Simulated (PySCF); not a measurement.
A series of related compounds: Cu(NH3)H ([H][Cu]<-[NH3], CuH4N); `C[Se][Cu]<-[NH3]`, CH6CuNSe; `[NH3]->[Cu][Br]`, BrCuH3N; `[NH2][Cu]<-[NH3]`, CuH5N2; `C=[CH][Cu]<-[NH3]`, C2H6CuN; Cu(NH3)(SMe) (SMILES C[S][Cu]<-[NH3]); SMILES [NH3]->[Cu][Cl], ClCuH3N; Cu(NH3)(CN) (SMILES N#[C][Cu]<-[NH3]); Cu(NH3)(OH), CuH4NO; Cu(NH3)(SiH3) ([NH3]->[Cu][SiH3], CuH6NSi); Cu(NH3)F ([NH3]->[Cu][F], CuFH3N); Cu(NH3)(OMe) (C[O][Cu]<-[NH3], CH6CuNO).

Non-relativistic, one computed conformer, no solvent, fast rotation and ring inversion assumed for equivalent nuclei. PBE0-D3(BJ)/def2-SVP structure; GIAO B3LYP/pcSseg-1 (pcSseg-2 on Cu) shieldings; PySCF 2.14.

Task: How does the ⁶³Cu shielding change along the series?

Result: 
```tsv
compound	change	σ (ppm)	HOMO–LUMO gap (eV)
Cu(NH3)H	anion: Cl to H	1126	5.07
Cu(NH3)(SeMe)	anion: Cl to SeMe	1020	3.72
Cu(NH3)Br	anion: Cl to Br	962	4.95
Cu(NH3)(NH2)	anion: Cl to NH2	495	4.12
Cu(NH3)(vinyl)	anion: Cl to vinyl	843	4.95
Cu(NH3)(SMe)	anion: Cl to SMe	944	3.91
Cu(NH3)Cl	base	857	5.28
Cu(NH3)(CN)	anion: Cl to CN	1034	5.87
Cu(NH3)(OH)	anion: Cl to OH	358	4.61
Cu(NH3)(SiH3)	anion: Cl to SiH3	1291	5.14
Cu(NH3)F	anion: Cl to F	375	5.23
Cu(NH3)(OMe)	anion: Cl to OMe	538	4.21
```

Relativistic effects, spin–orbit coupling among them, are left out; they matter for Br and for the light atoms bonded to it.

Time and hardware: 11 timed runs behind this (B3LYP/pcSseg-1 Cu:pcSseg-2 NMR shielding; inputs of 6 to 10 atoms) took 3.8 to 51 s of wall time each (median 9.4 s), on one thread of Intel Xeon at 2.5 GHz (where recorded). Some hosts were shared with other jobs.
